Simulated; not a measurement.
All-electron atom: neutral neon in [Ne] (the NIST ground configuration).

Calculated with a radial shooting solver on a logarithmic mesh with Libxc functionals: scalar-relativistic Kohn-Sham, BP86, spin-unpolarised, spherical densities, point nucleus.

Energy parts (hartree):
part                      energy
total                 -129.12226
kinetic                129.08669
electron-nucleus      -311.64624
Hartree                 65.94282
exchange-correlation   -12.50553

Orbitals (lengths in bohr, moments of r in powers of bohr; r(max) is where P^2 peaks):
| orbital | occ. | eigenvalue (hartree) | r(max) |
|---|---|---|---|
| 1s | 2 | -30.55685 | 0.1026 |
| 2s | 2 | -1.34098 | 0.6807 |
| 2p | 6 | -0.49333 | 0.6213 |

The highest occupied level is 2p at -13.424 eV. The density falls to 0.001 e/bohr^3 at r = 2.97 bohr. For comparison, the ionisation energy in NIST's Atomic Spectra Database is 21.565 eV (measured). In exact Kohn-Sham theory the highest level is minus the ionisation energy, but local and semilocal functionals leave it too shallow, through self-interaction and a potential that decays too fast; potentials with the right tail come closer.

Run time: the calculation behind this needed 0.08 s (wall time) on one thread (processor not recorded).
